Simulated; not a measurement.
## Abstraction of F: CH2BrF + C4H9O → CH2Br + C4H9FO

Species: CH2BrF (bromofluoromethane) `FCBr`, singlet; C4H9O `[CH2]COCC`, doublet; CH2Br `[CH2]Br`, doublet; C4H9FO `CCOCCF`, singlet. A radical takes F: the energy is the difference in strength between two C–F bonds in different surroundings.

Shapes, held fixed at every level: PBE0-D4/def2-TZVP. Flexible molecules stand in one conformer, not always the lowest. Programs: an electronic-structure code. Electronic energies: no zero-point or thermal term.

```
              level                    kind  ΔE (kJ/mol)  less CCSD(T)/def2-TZVPP
  PBE-D4/def2-TZVPP                     GGA        -14.3                     +8.7
B3LYP-D4/def2-TZVPP           global hybrid        -17.7                     +5.3
 PBE0-D4/def2-TZVPP           global hybrid        -17.9                     +5.1
 wB97M-V/def2-TZVPP  range-separated hybrid        -20.1                     +2.9
 wB97X-V/def2-TZVPP  range-separated hybrid        -22.6                     +0.4
    CCSD/def2-TZVPP   coupled cluster or CI        -24.6                     -1.6
 CCSD(T)/def2-TZVPP   coupled cluster or CI        -23.0                      0.0
```

The highest level, CCSD(T)/def2-TZVPP, gives ΔE = -23.0 kJ/mol; the levels span -24.6 to -14.3. The column of differences is taken from that level and isn't an error. No measured value is set beside it here. Open shells run unrestricted. Relativity is left out for Br. Outer-core shells of Br are correlated, in sets that cover them unevenly.

Cost: 27 timed runs behind this (inputs of 4 to 15 atoms) needed 0.8 s to 6.7 min of wall time each (median 6 s), on 2 to 8 threads of AMD EPYC 7R13 or Arm Neoverse V1 (where recorded), plus one NVIDIA H100 GPU for 6 of the runs. Some hosts and some GPUs were shared, and the program was a development build.
